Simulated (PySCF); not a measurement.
Isomers of C6H7F2NO, mass 147.050 u with the commonest isotopes. Computed with PBE0/pcSseg-1 in PySCF (dipole) on a GFN2-xTB geometry, gas phase. One conformer each, none proved a minimum here; rigid rotors.

Problem. Order these by out-of-plane moment Σ m c² = (Ia + Ib − Ic)/2, smallest first.
A. `[CH3:1][CH:2]([CH3:3])[c:4]1[n:5][o:6][c:7]([F:8])[c:9]1[F:10]` with C1–C2–C4–N5 -119°
B. `[CH:1]#[C:2][C@@H:3]([C:4](=[O:5])[NH:6][CH3:7])[CH:8]([F:9])[F:10]` with C2–C3–C4–O5 -152°, C3–C4–N6–C7 177°, C2–C3–C8–F9 -58°
C. `[O:1]=[CH:2][NH:3][C@@H:4]1[CH:5]=[CH:6][C@@H:7]1[CH:8]([F:9])[F:10]` with O1–C2–N3–C4 0°, C2–N3–C4–C5 -148°, C6–C7–C8–F9 -40°

Solution. A (54.09 u·Å²), C (68.73 u·Å²), B (93.75 u·Å²).

Problem. Order these by rotational constant A, largest first.
A. `[O:1]=[CH:2][NH:3][C@@H:4]1[CH:5]=[CH:6][C@@H:7]1[CH:8]([F:9])[F:10]` with O1–C2–N3–C4 0°, C2–N3–C4–C5 -148°, C6–C7–C8–F9 -40°
B. `[CH:1]#[C:2][C@@H:3]([C:4](=[O:5])[NH:6][CH3:7])[CH:8]([F:9])[F:10]` with C2–C3–C4–O5 -152°, C3–C4–N6–C7 177°, C2–C3–C8–F9 -58°
C. `[CH3:1][CH:2]([CH3:3])[c:4]1[n:5][o:6][c:7]([F:8])[c:9]1[F:10]` with C1–C2–C4–N5 -119°

Solution. C (2424 MHz), A (2094 MHz), B (1860 MHz).

```
                    SMILES  point group  Ia (u·Å²)  Ib (u·Å²)  Ic (u·Å²)      κ  μa (D)  μb (D)  μc (D)
          CC(C)c1noc(F)c1F           Cs     208.52     529.44     629.78  -0.81    1.84    1.15    0.00
   C#C[C@@H](C(=O)NC)C(F)F           C1     271.72     517.23     601.44  -0.73    1.06    2.23    1.36
O=CN[C@@H]1C=C[C@@H]1C(F)F           C1     241.40     536.40     640.35  -0.77    0.88    1.24    1.60
```

Run times: 3 timed runs behind this (PBE0/pcSseg-1 NMR shielding; inputs of 17 atoms) took 31 s to 1.9 min of wall time each, on one thread of various Arm Neoverse and Intel Xeon processors. The hosts were shared, so the times are rough.
